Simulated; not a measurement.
Species: Db3+. Configuration: [Rn] 5f14 6d2 (the NIST ground configuration). Calculated with a radial shooting solver on a logarithmic mesh with Libxc functionals: non-relativistic Kohn-Sham, LDA (Slater exchange, Perdew-Wang correlation), spin-unpolarised, spherical densities, point nucleus; relativity is left out, which matters for an element this heavy.

Radial electron density D(r) = 4 pi r^2 rho(r):

```
   r/bohr * D(r) (the largest magnitude, 201, reaches the edge; | marks zero)
0.0004772 |*
0.0006468 |*
0.0008766 | *
 0.001179 |  *
 0.001597 |    *
 0.002165 |        *
 0.002934 |            *
 0.003976 |                   *
 0.005345 |                          *
 0.007245 |                                 *
 0.009818 |                                    *
  0.01331 |                                    *
  0.01803 |                                  *
  0.02444 |                                      *
  0.03286 |                                                *
  0.04453 |                                                      *
  0.06036 |                                                 *
   0.0818 |                                                *
   0.1109 |                                                      *
    0.149 |                                            *
    0.202 |                                       *
   0.2738 |                                        *
    0.371 |                     *
   0.5028 |               *
    0.676 |               *
   0.9162 |       *
    1.242 |   *
    1.683 | *
    2.281 |*
    3.066 *
    4.156 *
    5.632 *
```

D(r) has 5 maxima, at r = 0.0109, 0.0445, 0.110, 0.247, 0.585 bohr, and minima at 0.0180, 0.0714, 0.186, 0.460 bohr, inside which lie 1.88, 11.34, 31.56, 61.89 electrons.

Run time: the run behind this took 0.16 s of wall time on one thread (processor not recorded).
